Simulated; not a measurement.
Gas-phase electronic energies from the program, PBE0-D4/def2-TZVP geometries. CBS: MP2 limit from def2 TZ/QZ plus the TZ coupled-cluster correction, frozen cores. This one scheme is used for every species. Functionals use def2-TZVPP. B3LYP here is the variant with VWN-RPA as its local correlation; programs differ in this. For Ga outer-core shells are correlated without core-valence functions, which leaves a few kJ/mol of doubt a bond. Scalar relativity is left out up to krypton. One conformer a species, not always the lowest.

`[NH2][Ga]([OH])[OH]` + dimethylamine → `C[N](C)[Ga]([NH2])[OH]` + H₂O  (ligand exchange at a Ga–O bond)

```
                 species  B3LYP energy (Eh)
   `[NH2][Ga]([OH])[OH]`        -2132.69553
                   `CNC`         -135.22475
`C[N](C)[Ga]([NH2])[OH]`        -2191.43927
                     H₂O          -76.46667
```

Work out ΔE.

ΔE = (-2191.43927) + (-76.46667) − (-2132.69553) − (-135.22475) = 0.01434 Eh = +0.39 eV. CCSD(T)/CBS gives +0.21 eV.

Largest T1 diagnostic among the species: 0.013.

In def2-TZVPP, CCSD(T) changes the Hartree–Fock value by −0.22 eV (the triples alone add −0.03 eV) and MP2 changes it by −0.24 eV. The D4 term adds −0.13 eV with B3LYP and −0.07 eV with PBE0; it sums over pairs of atoms, weighted by their polarisabilities, and B3LYP, whose exchange is more repulsive, gets the larger term.

Wall-clock times of runs on species here (3 to 15 atoms): PBE0-D4/def2-TZVPP single point (4 runs), 0.2 to 2.6 s each on 2 to 4 threads, plus one NVIDIA H100 GPU for one of the runs; PBE0-D4/def2-TZVP vibrational analysis (3 runs), 0.8 to 74 s each on 2 to 4 threads. The processor was AMD EPYC 7R13 (where recorded). Some hosts and some GPUs were shared, and the program was a development build.
